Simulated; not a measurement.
Valence configurations of Ds I (all share [Rn]). Calculated with a radial shooting solver on a logarithmic mesh with Libxc functionals: Dirac Kohn-Sham, PBE, spin-unpolarised, spherical densities, point nucleus; open shells are shared between the two j in proportion to 2j + 1. Energies are relative to 5f14 6d9 7s1; eigenvalues in eV.

valence           E (eV)  e(5f5/2)  e(5f7/2)  e(6d3/2)  e(6d5/2)  e(7p1/2)
5f14 6d8 7s2      -2.148   -59.309   -53.956    -8.200    -5.694         -
5f14 6d8.5 7s1.5  -1.122   -58.530   -53.179    -7.724    -5.270         -
5f14 6d9 7s1       0.000   -57.789   -52.440    -7.273    -4.870         -
5f13.5 6d9.5 7s1  25.093   -60.767   -55.346    -7.712    -5.190         -
5f13 6d9 7s2      49.990   -65.412   -59.916    -9.191    -6.442         -
5f13 6d10 7s1     51.473   -63.760   -58.266    -8.152    -5.512         -
5f13 6d9 7s1 7p1  57.820   -67.791   -62.296   -11.418    -8.596    -3.967
5f13 6d8 7s1 7p2  66.053   -71.669   -66.169   -14.396   -11.396    -5.399
5f13 6d7 7s1 7p3  76.120   -75.534   -70.029   -17.261   -14.085    -6.722
5f12 6d9 7s1 7p2  124.58   -78.034   -72.390   -15.621   -12.385    -5.485

A standard periodic table (an extrapolation for this element) lists [Rn] 5f14 6d9 7s1 as the ground configuration; this level of theory puts 5f14 6d8 7s2 lower, by 2.148 eV. The energies are those of spherical spin-averaged densities, not of single terms.

Cost: 10 timed runs behind this took 0.22 to 0.25 s of wall time each (median 0.22 s), on one thread (processor not recorded).
